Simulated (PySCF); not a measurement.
Cartesian coordinates (Å):
```xyz
29

Ta    -0.0323    -0.1372     0.1069
O      1.5589    -0.3692     0.7984
N     -0.0432     1.5654    -0.9764
C     -1.1209     1.8790    -1.8951
C      1.0110     2.5664    -0.9811
H     -1.6318     2.8366    -1.6305
H     -0.7546     1.9796    -2.9457
H     -1.8953     1.0823    -1.9009
H      1.4562     2.6884    -1.9983
H      0.6259     3.5678    -0.6708
H      1.8226     2.2810    -0.2848
N     -1.3893    -0.0086     1.5951
C     -1.1347    -0.3120     2.9938
C     -2.7397     0.4653     1.3592
H     -1.2994     0.5813     3.6439
H     -1.8118    -1.1176     3.3676
H     -0.0902    -0.6498     3.1355
H     -3.5062    -0.3002     1.6322
H     -2.9661     1.3850     1.9515
H     -2.8989     0.7254     0.2908
N     -0.4720    -1.7066    -1.0832
C     -1.8185    -1.9448    -1.5670
C      0.4675    -2.7336    -1.5024
H     -1.8693    -1.9436    -2.6830
H     -2.2161    -2.9293    -1.2196
H     -2.5248    -1.1680    -1.2035
H      0.1535    -3.7456    -1.1490
H      0.5468    -2.7862    -2.6152
H      1.4765    -2.5278    -1.0967
```
Charge 0, multiplicity 1.

Task: Predict the charge on the central atom (Mulliken), total energy, HOMO, dipole moment and HOMO–LUMO gap from TPSSh-D3(BJ)/def2-TZVP // PBE-D3(BJ)/def2-SVP run with PySCF.

Result: 
```json
{
 "charge on the central atom (Mulliken)": "1.00 e",
 "total_energy": "-536.3699 Ha",
 "HOMO": "-5.24 eV",
 "dipole_moment": "0.756 e·Å",
 "HOMO–LUMO gap": "4.93 eV"
}
```
